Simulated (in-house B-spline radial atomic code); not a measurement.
Inner levels of mendelevium as electrons are removed. A shift is the extra binding of the orbital against the neutral atom ([Rn] 5f5/2(6) 5f7/2(7) 7s2). The density at the nucleus is averaged over the nuclear charge. Computed with a radial B-spline atomic code at the basis-set limit: Dirac-Hartree-Fock, jj configuration that fills j = l - 1/2 first, finite nuclei.

A number in brackets counts the electrons of a j subshell.

| ion | configuration | shift of 4s1/2 (eV) | shift of 4f7/2 (eV) | shift of 3d5/2 (eV) | radius of 4s1/2 (bohr) | radius of 4f7/2 (bohr) | radius of 3d5/2 (bohr) | Σ<r²> (bohr²) | change of density at nucleus (bohr⁻³) |
| --- | --- | --- | --- | --- | --- | --- | --- | --- | --- |
| Md32+ | [Xe] 4f14 5d3/2(1) | 932.84 | 927.54 | 962.99 | 0.27281 | 0.29448 | 0.12534 | 6.8473 | 1795.1 |
| Md33+ | [Xe] 4f14 | 978.46 | 972.9 | 1011.73 | 0.27267 | 0.29389 | 0.12531 | 6.383 | 2638.4 |
| Md34+ | [Kr] 4d10 4f14 5s2 5p1/2(2) 5p3/2(3) | 1025.15 | 1019.58 | 1061.67 | 0.27256 | 0.29325 | 0.12528 | 5.9569 | 3672.8 |
| Md35+ | [Kr] 4d10 4f14 5s2 5p1/2(2) 5p3/2(2) | 1072.29 | 1066.72 | 1112.16 | 0.27245 | 0.2926 | 0.12526 | 5.5399 | 4728.4 |
| Md36+ | [Kr] 4d10 4f14 5s2 5p1/2(2) 5p3/2(1) | 1119.87 | 1114.31 | 1163.2 | 0.27233 | 0.29195 | 0.12523 | 5.1315 | 5804.7 |
| Md37+ | [Kr] 4d10 4f14 5s2 5p1/2(2) | 1167.9 | 1162.35 | 1214.8 | 0.27221 | 0.29129 | 0.1252 | 4.7315 | 6902.2 |
| Md38+ | [Kr] 4d10 4f14 5s2 5p1/2(1) | 1220.23 | 1214.5 | 1271.21 | 0.27199 | 0.29052 | 0.12517 | 4.4003 | 5033.1 |
| Md39+ | [Kr] 4d10 4f14 5s2 | 1273.02 | 1267.13 | 1328.22 | 0.27177 | 0.28974 | 0.12513 | 4.0758 | 3098.8 |
| Md40+ | [Kr] 4d10 4f14 5s1 | 1325.36 | 1320.49 | 1385.92 | 0.27187 | 0.28892 | 0.1251 | 3.765 | -15664 |
| Md41+ | [Kr] 4d10 4f14 | 1378.1 | 1374.28 | 1444.15 | 0.27172 | 0.2881 | 0.12506 | 3.4597 | -34914.4 |
| Md42+ | [Kr] 4d10 4f5/2(6) 4f7/2(7) | 1454.53 | 1449.75 | 1531.09 | 0.27092 | 0.2856 | 0.12497 | 3.3244 | -33857.7 |
| Md43+ | [Kr] 4d10 4f5/2(6) 4f7/2(6) | 1531.82 | 1526.24 | 1619.35 | 0.27011 | 0.28315 | 0.12488 | 3.1933 | -32763.8 |
| Md44+ | [Kr] 4d10 4f5/2(6) 4f7/2(5) | 1609.98 | 1603.76 | 1708.93 | 0.26929 | 0.28076 | 0.12478 | 3.0664 | -31632.6 |
| Md45+ | [Kr] 4d10 4f5/2(6) 4f7/2(4) | 1689 | 1682.29 | 1799.82 | 0.26846 | 0.27842 | 0.12468 | 2.9435 | -30464.3 |
| Md46+ | [Kr] 4d10 4f5/2(6) 4f7/2(3) | 1768.86 | 1761.83 | 1892.01 | 0.26763 | 0.27613 | 0.12457 | 2.8243 | -29258.8 |
| Md47+ | [Kr] 4d10 4f5/2(6) 4f7/2(2) | 1849.56 | 1842.38 | 1985.49 | 0.26678 | 0.27389 | 0.12446 | 2.7087 | -28016.1 |

Time and hardware: 17 timed runs behind this needed 0.53 to 2.8 s of wall time each (median 0.9 s), on one thread (processor not recorded).
